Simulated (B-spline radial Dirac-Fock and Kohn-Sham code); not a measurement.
## Magnetic form factor of the 3d shell of Pa⁷¹⁺

System: Pa⁷¹⁺, configuration 1s2 2s2 2p6 3s2 3p6 3d2.

The computed values come from an atomic code on a B-spline grid: configuration-average Dirac-Fock orbitals. ⟨j_K⟩ is the integral of the 3d radial density with the spherical Bessel function j_K(4πsr), s = sin θ/λ.

| s (Å⁻¹) | ⟨j0⟩ | ⟨j2⟩ | ⟨j4⟩ |
| --- | --- | --- | --- |
| 0 | 1.0000 | 0.0000 | 0.0000 |
| 0.05 | 0.9996 | 0.0001 | 0.0000 |
| 0.1 | 0.9986 | 0.0006 | 0.0000 |
| 0.15 | 0.9968 | 0.0013 | 0.0000 |
| 0.2 | 0.9943 | 0.0023 | 0.0000 |
| 0.25 | 0.9912 | 0.0035 | 0.0000 |
| 0.3 | 0.9873 | 0.0051 | 0.0000 |
| 0.35 | 0.9828 | 0.0069 | 0.0000 |
| 0.4 | 0.9775 | 0.0089 | 0.0000 |
| 0.45 | 0.9717 | 0.0113 | 0.0001 |
| 0.5 | 0.9651 | 0.0138 | 0.0001 |
| 0.6 | 0.9502 | 0.0197 | 0.0002 |
| 0.7 | 0.9328 | 0.0265 | 0.0003 |
| 0.8 | 0.9132 | 0.0341 | 0.0005 |
| 0.9 | 0.8914 | 0.0424 | 0.0008 |
| 1 | 0.8676 | 0.0513 | 0.0012 |
| 1.1 | 0.8421 | 0.0608 | 0.0017 |
| 1.2 | 0.8151 | 0.0708 | 0.0023 |
| 1.4 | 0.7569 | 0.0915 | 0.0041 |
| 1.6 | 0.6949 | 0.1128 | 0.0066 |

Radial moments of the shell: ⟨r²⟩ = 0.01926, ⟨r⁴⟩ = 0.0006171, ⟨r⁶⟩ = 2.965e-05 in powers of bohr.
